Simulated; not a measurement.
CH$_{4}$ClNOSi. Total charge 0; spin multiplicity 1. The bonds changed during the relaxation, so this is another structure than the one it started from.

Z-matrix (Å, degrees):
```
C
N 1 1.319
O 1 1.318 2 120.0
H 1 1.087 2 125.8 3 170.4
Si 2 1.994 1 93.5 3 102.5
H 2 1.017 1 111.4 3 -156.5
H 3 0.969 1 107.8 2 0.2
Cl 5 2.150 2 95.9 1 86.9
H 5 1.539 2 88.8 1 -8.5
```

Question: List the harmonic frequencies (cm⁻¹, unscaled) at PBE0-D4/def2-TZVP. (Best estimate.)

Answer: Computed: 72, 145, 183, 221, 434, 444, 556, 640, 695, 794, 936, 1002, 1117, 1198, 1322, 1401, 1565, 1971, 3192, 3534, 3757.

Question: Is this a minimum?

Answer: Yes, all 21 modes are real.

Question: Give the ideal-gas thermochemistry at 298.15 K and 1 bar (rigid rotor, harmonic oscillator; point group C1, symmetry number 1).

Answer: Zero-point energy 150.6 kJ/mol; H(298) − E = 170.4 kJ/mol; entropy 342.5 J/(mol·K), of which translation 167.4, rotation 114.2, vibration 60.8; G(298) − E = 68.3 kJ/mol. Modes under 100 cm⁻¹ are hindered rotations or soft bends, so the harmonic entropy is rough.

Wall times of runs on this molecule (9 atoms): PBE0-D4/def2-TZVP relaxation, 45 s; PBE0-D4/def2-TZVP vibrational analysis, 1.9 min. They ran on 4 threads of Arm Neoverse V1. The hosts were shared, so the times are rough. The program was a development build.
